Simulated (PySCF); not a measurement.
The 10-electron isoelectronic series, spin-free X2C

All values are computed (PySCF 2.14, energy differences of UHF-based or UKS calculations, no spin-orbit coupling). Each ion has its own even-tempered basis scaled to its charge (17s14p5d5f4g for the first); frozen: nothing. Ionisation energies in eV, correlation energies of the ion in mhartree.

| ion | configuration | UHF | LDA | PBE | PBE0 | r2SCAN | MP2 (all electrons) | E_corr MP2 | NIST (with spin-orbit, Breit and QED) |
| --- | --- | --- | --- | --- | --- | --- | --- | --- | --- |
| Rf⁹⁴⁺ | [Ne] (1S) | 35083.4 | 35071.8 | 35075.9 | 35078.3 | 35085.7 | 35085.6 | -588.6 | 33100 ± 400 (t) |
| Db⁹⁵⁺ | [Ne] (1S) | 35875.9 | 35864.1 | 35868.4 | 35870.7 | 35878.3 | 35878.1 | -595.4 | 33800 ± 400 (t) |
| Bh⁹⁷⁺ | [Ne] (1S) | 37495.1 | 37483.1 | 37487.6 | 37489.9 | 37497.7 | 37497.4 | -609.6 | 35200 ± 400 (t) |
| Hs⁹⁸⁺ | [Ne] (1S) | 38322.1 | 38310.0 | 38314.6 | 38316.9 | 38324.8 | 38324.5 | -617.4 | 35900 ± 500 (t) |
| Mt⁹⁹⁺ | [Ne] (1S) | 39160.9 | 39148.6 | 39153.3 | 39155.7 | 39163.7 | 39163.2 | -625.5 | 36700 ± 500 (t) |

Problem. Interpolate the row of Sg⁹⁶⁺.

Solution. configuration [Ne] (1S); UHF 36679.7; LDA 36667.8; PBE 36672.2; PBE0 36674.6; r2SCAN 36682.2; MP2 (all electrons) 36682.0; E_corr MP2 -602.2; NIST (with spin-orbit, Breit and QED) 34500 ± 400 (t).

Each ion has its own basis, which adds noise of up to about 0.1 % along the series.

NIST values marked (s) are semi-empirical, (t) theoretical. Open shells are high-spin determinants of the terms that Hund's rules give.

Spin-orbit coupling of the open shells is absent from the calculated values and included in NIST's; it grows fast with Z.

At high Z the X2C-1e correlation energies are inflated by the missing two-electron picture change in the 1s pairs.
